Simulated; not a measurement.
Reactions of C4H11Al, SMILES `CC(C)[CH2][AlH2]`.

Computed with an electronic-structure code on PBE0-D4/def2-TZVP structures; ΔE is electronic, products minus reactants. CCSD(T)/CBS adds triple-zeta CCSD(T) − MP2 to the extrapolated MP2 energy (def2 sets, frozen cores). This one scheme is used for every species. DFT in def2-TZVPP. Each species was taken in one conformer, which may not be the lowest.

```
                                                                    reaction  CCSD(T)/CBS(def2) (kJ/mol)
                             `CC(C)[CH2][AlH2]` + BH₃ → `BCC(C)C` + `[AlH3]`                           ?
                       `CC(C)[CH2][AlH2]` + `C#N` → `N#[C][AlH2]` + `CC(C)C`                         -87
             `CC(C)[CH2][AlH2]` + `CCC(C)C` → `CC(C)CCC(C)C` + `[CH3][AlH2]`                         -14
                        `CC(C)[CH2][AlH2]` + CH₃OH → `CO[CH2][AlH2]` + `CCC`                          53
   `CC(C)[CH2][AlH2]` + `C[Si](O)(F)Cl` → `C[Si](F)(Cl)[O][AlH2]` + `CC(C)C`                           ?
                     `CC(C)[CH2][AlH2]` + `N=CO` → `N=C[O][AlH2]` + `CC(C)C`                        -136
`CC(C)[CH2][AlH2]` + `N[SiH2]O[SiH3]` → `[AlH2][NH][SiH2]O[SiH3]` + `CC(C)C`                        -123
               `CC(C)[CH2][AlH2]` + `NB(N)O` → `CC(C)OB(N)N` + `[CH3][AlH2]`                          19
                       `CC(C)[CH2][AlH2]` + `BBO` → `BB[O][AlH2]` + `CC(C)C`                           ?
```

(1) Fill in the missing values. (Estimate.)

Largest T1 diagnostic: 0.015, for `N=C[O][AlH2]`.

Answers

(1) The calculation gave: `CC(C)[CH2][AlH2]` + BH₃ → `BCC(C)C` + `[AlH3]`: -14.9 kJ/mol; `CC(C)[CH2][AlH2]` + `C[Si](O)(F)Cl` → `C[Si](F)(Cl)[O][AlH2]` + `CC(C)C`: -181.0 kJ/mol; `CC(C)[CH2][AlH2]` + `BBO` → `BB[O][AlH2]` + `CC(C)C`: -153.0 kJ/mol.

Wall times of runs on species here (3 to 26 atoms): PBE0-D4/def2-TZVPP single point (23 runs), 0.3 to 21 s each on 2 to 6 threads, plus one NVIDIA H100 GPU for 3 of the runs; PBE0-D4/def2-TZVP vibrational analysis (19 runs), 3.5 s to 8.3 min each on 2 to 4 threads. They ran on various AMD EPYC, Arm Neoverse and Intel Xeon processors (where recorded). Some hosts and some GPUs were shared, and the program was a development build.
